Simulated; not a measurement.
Task: The table gives one normalised radial function P(r) = r R(r) of Md97+ in [He] 2s2 (r in bohr). Method: scalar-relativistic Kohn-Sham, PBEsol, spin-polarised, spherical densities, finite nucleus; Fermi nuclear charge, rms radius 5.89 fm (estimated from 0.836 A^(1/3) + 0.57 fm); computed with a radial shooting solver on a logarithmic mesh with Libxc functionals.

r              P
0.0006575  3.0274
0.0007179  3.1973
0.0007903  3.3910
0.000863   3.5761
0.0009499  3.7864
0.001037   3.9865
0.001142   4.2128
0.001247   4.4270
0.001373   4.6677
0.001499   4.8941
0.00165    5.1466
0.001802   5.3820
0.001983   5.6418
0.002165   5.8814
0.002384   6.1423
0.002603   6.3792
0.002865   6.6324
0.003129   6.8573
0.003444   7.0915
0.003791   7.3103
0.00414    7.4936
0.004557   7.6705
0.004976   7.8074
0.005477   7.9244
0.005981   7.9976
0.006584   8.0353
0.00719    8.0272
0.007914   7.9673
0.008642   7.8623
0.009513   7.6901
0.01039    7.4778
0.01143    7.1864
0.01249    6.8655
0.01374    6.4599
0.01501    6.0416
0.01652    5.5420
0.01804    5.0526
0.01986    4.4954
0.02169    3.9746
0.02387    3.4089
0.02628    2.8603
0.02869    2.3842
0.03158    1.9057
0.03449    1.5130
0.03796    1.1409
0.04146    0.8542
0.04563    0.6005
0.04983    0.4191
0.05485    0.2708
0.0599     0.1736
0.06593    0.1014
0.072      0.0587
0.07925    0.0304
0.08654    0.0156
0.09526    0.0070
0.104      0.0031
0.1145     0.0012
0.125      0.0004
0.1376     0.0001
0.1503     0.0000
0.1654     0.0000

Which n and l does it have? It may be an empty orbital.

Result: n = 1, l = 0: the number of nodes gives n - l - 1 = 0, the rise at small r (about r^(l+1), flatter next to the nucleus through relativity) gives l, and the extent must fit the shell. The curve is that of 1s. 1s: eigenvalue -160599 eV, 0 radial nodes, <r> = 0.0118 bohr, 90 % of the charge inside 0.0220 bohr.

The run behind this took 0.05 s on one thread (processor not recorded).
